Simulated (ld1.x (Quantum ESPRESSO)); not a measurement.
# Pseudopotential generation for radium (Ra): TM, PBE, scalar-relativistic.

Input for ld1.x (Quantum ESPRESSO) 7.5:

```
&input
   title='Ra', zed=88., rel=1, dft='PBE', iswitch=3,
   config='[Rn] 6d0 7s1 7p0',
   nld=3, rlderiv=3.30, eminld=-5.0, emaxld=5.0, deld=0.02
 /
 &inputp
   pseudotype=2, tm=.true., lloc=0,
   nlcc=.false.,
   file_pseudopw='Ra.UPF', file_wfcaegen='ae.wfc', file_wfcncgen='nc.wfc', file_beta='beta', file_chi='chi'
 /
3
6P  2  1   6.00   0.00  2.90  2.90  0.0
6D  3  2   0.00   0.00  3.05  3.05  0.0
6S  1  0   2.00   0.00  2.75  2.75  0.0
 &test
   configts(1)='6s2 6p6 6d0 7s1 7p0'
 /
```

Command:

```bash
ld1.x < Ra.in > Ra.out
```

Resulting log (shortened: banner, matrices, multipoles, cross overlaps and the repeated all-electron block are left out):

```
[... start of the log left out ...]
     s(6S/6S) =  1.000000  <r> =   1.6723  <r2> =    3.1273  r(max) =   1.5260
     s(5D/5D) =  1.000000  <r> =   0.9956  <r2> =    1.1293  r(max) =   0.8804
     s(4F/4F) =  1.000000  <r> =   0.3877  <r2> =    0.1772  r(max) =   0.3081
     s(6P/6P) =  1.000000  <r> =   2.0822  <r2> =    4.8851  r(max) =   1.8407
     s(6D/6D) =  1.000000  <r> =   3.5711  <r2> =   14.8534  r(max) =   2.8156
     s(7S/7S) =  1.000000  <r> =   4.2983  <r2> =   20.6699  r(max) =   3.8006
     s(7P/7P) =  1.000000  <r> =   5.6965  <r2> =   36.2502  r(max) =   5.0666

     ------------------------ End of All-electron run ------------------------

     --------------------- Generating NC pseudopotential ---------------------

      Generating local pot.: lloc=0, matching radius rcloc =   2.7500

      Wfc   6P  rcut= 2.923  Using Troullier-Martins method

      Wfc   6D  rcut= 3.073  Using Troullier-Martins method

     ------------------- End of pseudopotential generation -------------------

     Computing logarithmic derivative in   3.29179

       Warning: n=2, l=1 expected 0 nodes, found 1
       Setting wfc to zero for this iteration
       (This warning will only be printed once per wavefunction)

       Warning: n=2, l=0 expected 1 nodes, found 0
       Setting wfc to zero for this iteration
       (This warning will only be printed once per wavefunction)

 %%%%%%%%%%%%%%%%%%%%%%%%%%%%%%%%%%%%%%%%%%%%%%%%%%%%%%%%%%%%%%%%%%%%%%%%%%%%%%
     Error in routine run_pseudo (1):
     Errors in PS-KS equation
 %%%%%%%%%%%%%%%%%%%%%%%%%%%%%%%%%%%%%%%%%%%%%%%%%%%%%%%%%%%%%%%%%%%%%%%%%%%%%%

     stopping ...
```

The run stopped because the pseudo-atom solver did not find the valence states with the expected number of nodes, which is the usual sign of a ghost state.

The run took about 0.41 s on one core of a shared server CPU.
